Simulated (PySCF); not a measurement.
CH5BF2O2, neutral, multiplicity 1. Atoms are numbered in the order given.

```xyz
11

B      0.1528     0.3073     0.6341
F     -0.1362     1.4923     0.0278
F      1.4441     0.1476     1.0525
O     -0.8845    -0.2996     1.3165
H     -0.5462    -1.0210     1.8732
C     -0.8419    -0.7051    -1.7723
O      0.3122    -0.7663    -0.9212
H     -1.0122     0.3219    -2.1547
H     -1.6971    -0.9930    -1.1342
H     -0.7429    -1.4236    -2.6110
H      1.0940    -0.4218    -1.3958
```

Coordinates come from a PBE-D3(BJ)/def2-SVP optimisation. The structure was generated by enumeration; whether it is a known compound was not checked. The values are those of a single conformer.

Method: PBE/def2-TZVP in PySCF.

Atomic charges (e):

```tsv
atom	IAO	Mulliken
B1	0.71	[?]
F2	-0.36	-0.26
F3	-0.37	-0.26
O4	-0.59	[?]
H5	0.37	[?]
C6	-0.23	-0.23
O7	-0.39	[?]
H8	0.15	0.15
H9	0.18	0.15
H10	0.15	0.13
H11	0.38	0.33
```

Question: What belongs in the gaps? (An estimate is asked for; the answer gives what the named calculation found.)

Answer: 
- B1, Mulliken: 0.38
- O4, Mulliken: -0.42
- H5, Mulliken: 0.32
- O7, Mulliken: -0.29

Question: Give the Mayer and Wiberg (Löwdin basis) orders of the bonds. (Estimate from the structure and the level; the computed values follow.)

Answer: 
```
bond    Mayer  Wiberg
------  -----  ------
B1–F2    1.15    1.98
B1–F3    1.15    1.97
B1–O4    1.32    1.94
O4–H5    0.88    0.95
C6–O7    0.94    1.46
C6–H8    0.96    0.93
C6–H9    0.96    0.92
C6–H10   0.96    0.94
O7–H11   0.87    0.96
```
